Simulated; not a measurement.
What each rung costs, and what it gives

Saddle point of CH3Cl3FSi, doublet (SiHCl₃ ([Cl][SiH]([Cl])[Cl]) + CH₂F ([CH2][F]) → SiCl₃ ([Cl][Si]([Cl])[Cl]) + CH₃F ([CH3][F]); bonds formed: H1–C6; bonds broken: H1–Si2), PBE0-D4/def2-TZVP structure:

H1  (-0.104, -0.169, -0.038)
Si2  (0.560, 1.143, -0.688)
Cl3  (0.178, 1.179, -2.695)
Cl4  (-0.224, 2.823, 0.164)
Cl5  (2.580, 1.127, -0.400)
C6  (-0.700, -1.398, 0.748)
F7  (-0.349, -1.157, 2.018)
H8  (-0.173, -2.245, 0.315)
H9  (-1.769, -1.304, 0.577)
(Å)

Barriers are electronic and count from the start structure reached by relaxing down the imaginary mode. Spin–orbit coupling is left out.

Basis: as named in each row; cores frozen in the correlated methods; orbitals are unrestricted. B3LYP uses VWN-RPA correlation. Extrapolation: Hartree–Fock as exp(−7.88 √X), correlation as X^−2.97.

Times are rough, for one single point on 5 threads of a shared host (AMD EPYC 7R13), with one NVIDIA H100 (or a share of it) where marked.

The estimate by CCSD(T) at an estimated basis limit (MP2 extrapolated from triple and quadruple zeta, plus CCSD(T) − MP2 in triple zeta) is 0.445 eV.

| method | basis | time (s) | barrier (eV) | method less estimate |
| --- | --- | --- | --- | --- |
| HF | STO-3G | under 1 | 0.612 | 0.168 |
| PBE-D4 | STO-3G | under 1 | -0.410 | -0.855 |
| SPW92 | def2-SVP | under 1 | -0.140 | -0.585 |
| PBE-D4 | def2-SVP | 1 | 0.072 | -0.373 |
| B3LYP-D4 | 6-31G | 1 | 0.035 | -0.409 |
| PBE0-D4 | def2-SVP | 2 | 0.247 | -0.198 |
| SPW92 | def2-TZVPP | 2 | -0.129 | -0.574 |
| PBE-D4 | def2-TZVPP | 3 | 0.073 | -0.371 |
| BLYP-D4 | def2-TZVPP | 3 | 0.146 | -0.299 |
| wB97M-V | def2-SVP | 6 | 0.414 | -0.031 |
| r2SCAN-D4 | def2-TZVPP | 6 | 0.258 | -0.187 |
| RPA on PBE | def2-TZVPP | 6 | 0.497 | 0.052 |
| B3LYP-D4 | def2-TZVPP | 7 | 0.276 | -0.169 |
| BHLYP-D4 | def2-TZVPP | 7 | 0.466 | 0.022 |
| CAM-B3LYP-D4 | def2-TZVPP | 8 | 0.378 | -0.066 |
| B2PLYP | def2-TZVPP | 8 | 0.390 | -0.055 |
| PBE-QIDH | def2-TZVPP | 8 | 0.410 | -0.034 |
| PBE0-D4 | def2-TZVPP | 8 | 0.246 | -0.199 |
| r2SCAN0-D4 | def2-TZVPP | 10 | 0.361 | -0.083 |
| B97M-V | def2-TZVPP | 11 | 0.262 | -0.182 |
| wB97X-V | def2-TZVPP | 12 | 0.401 | -0.043 |
| wB97M-V | def2-TZVPP | 14 | 0.425 | -0.019 |
| CCSD(T) | def2-SVP | 18 | 0.543 | 0.099 |
| MP2 | def2-QZVPP | 39 (H100) | 0.491 | 0.046 |
| CCSD(T) | def2-TZVPP | 45 (H100) | 0.466 | 0.022 |

All methods are single points on the PBE0-D4 structures; a negative value means that the method puts the saddle structure below the start.

No T1 diagnostic of these runs exceeds 0.013. ⟨S²⟩ of the unrestricted Hartree–Fock references: 0.75 to 0.78 (a pure state has 0.75).

Radical steps of this kind take place in plasma deposition and etching.

Labels in which every atom is bracketed show which atoms are joined, not bond orders.
